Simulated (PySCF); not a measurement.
Molecule: `[AlH2-]([CH3])[O+](C)CF`, C3H10AlFO.

Geometry (Å), atoms numbered from 1 in this order:
```xyz
16

C     2.0451    0.0674   -1.1691
Al    1.2805   -0.7258    0.4722
O    -0.6530   -0.0409    0.3696
C    -1.7915   -0.8723    0.1474
C    -0.8944    1.3299    0.3504
F    -1.2210    1.7284   -0.9009
H     1.2755    0.6234   -1.7339
H     2.4446   -0.6965   -1.8570
H     2.8635    0.7760   -0.9603
H     0.8860   -2.2822    0.4901
H     1.6457   -0.0276    1.8731
H    -2.5219   -0.7194    0.9568
H    -2.2417   -0.6352   -0.8262
H    -1.4279   -1.9056    0.1574
H    -1.7344    1.5698    1.0248
H     0.0367    1.8194    0.6714
```

Geometry PBE0-D3(BJ)/def2-SVP throughout; GIAO in PySCF 2.14.0 with density-fitted response routines, gas phase, one conformer, non-relativistic; equivalent atoms averaged; basis pcSseg-1.

For orientation, BLYP gives these shifts δ (against TMS, AlH4-, H2O, CFCl3 at the same level): C5 109.1, C4 61.6, C1 -12.9, Al2 123.5, O3 83.4, F6 -193.6, H15/H16 5.51, H10/H11 4.37, H7/H8/H9 -0.51 ppm.

A run gave: C5 105.8, C4 61.7, C1 -11.4, Al2 89.5, O3 64.3, F6 -175.1, H15/H16 5.24, H10/H11 3.27, H7/H8/H9 -0.57 ppm (shifts δ (against TMS, AlH4-, H2O, CFCl3 at the same level)).

**Question.** Which functional was used in that run?
A. OPBE
B. B97-D
C. HF
D. WP04

**Answer.** D. H10/H11 tells them apart best: WP04 gives 3.27, B97-D gives 4.22, HF gives 3.84, OPBE gives 4.34 ppm.

Wall-clock times with 16 atoms in the input: HF/pcSseg-1 NMR shielding, 7.2 s; WP04/pcSseg-1 NMR shielding, 15 s; B97-D/pcSseg-1 NMR shielding, 22 s; BLYP/pcSseg-1 NMR shielding, 23 s; OPBE/pcSseg-1 NMR shielding, 24 s. They ran on one thread (processor not recorded). This isn't a like-for-like benchmark.
